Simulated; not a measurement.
C2H5FO2Si (SMILES F[Si@H]1COCO1), singlet, geometry from GFN2-xTB. Base run: R2SCAN/def2-SV(P) run with an electronic-structure code.

Here is a job for the program.
Input:
```yaml
crystal:
  periodic: [false, false, false]
  atoms:
    - {symbol: F, position_ang: [1.94279984, -0.18951237, -0.89206067]}
    - {symbol: Si, position_ang: [0.85659773, -0.21856070, 0.29231852]}
    - {symbol: C, position_ang: [-0.22415669, 1.35258294, 0.33062100]}
    - {symbol: O, position_ang: [-1.52967581, 0.78566345, 0.44900209]}
    - {symbol: C, position_ang: [-1.60438047, -0.41669122, -0.24391860]}
    - {symbol: O, position_ang: [-0.41003224, -1.14246791, -0.14164784]}
    - {symbol: H, position_ang: [1.49124085, -0.71058956, 1.48803162]}
    - {symbol: H, position_ang: [-0.10518752, 2.02104526, 1.17925542]}
    - {symbol: H, position_ang: [-0.14931420, 1.94321842, -0.59253619]}
    - {symbol: H, position_ang: [-2.41817019, -0.99985911, 0.19774138]}
    - {symbol: H, position_ang: [-1.80724856, -0.24926878, -1.31545371]}
basis:
  gaussian:
    orbitals: def2-SV_P_.json
hamiltonian:
  xc: r2scan
```
The basis file holds def2-SV(P) in the JSON format of the Basis Set Exchange.

The base run was repeated with changes; each row names its change, and settings that it needs were set with it.

```
change                                       E (Eh)
---------------------------------------  ----------
base                                     -618.53245
functional = pbe0; dispersion = d3bjatm  -618.26413
functional = lc_wpbe                     -618.44880
functional = B97M-V                      -618.54889
functional = wB97X                       -618.64088
functional = PBE-QIDH                    -618.02171
functional = revpbe                      -618.54933
functional = b3lyp5                      -618.53059
functional = pbe                         -618.21581
functional = cam_b3lyp                   -618.61733
functional = B2GP-PLYP                   -618.16913
functional = PBE0-DH                     -618.19428
functional = hf                          -616.46223
```

Absolute energies of different levels of theory aren't comparable as measures of quality.
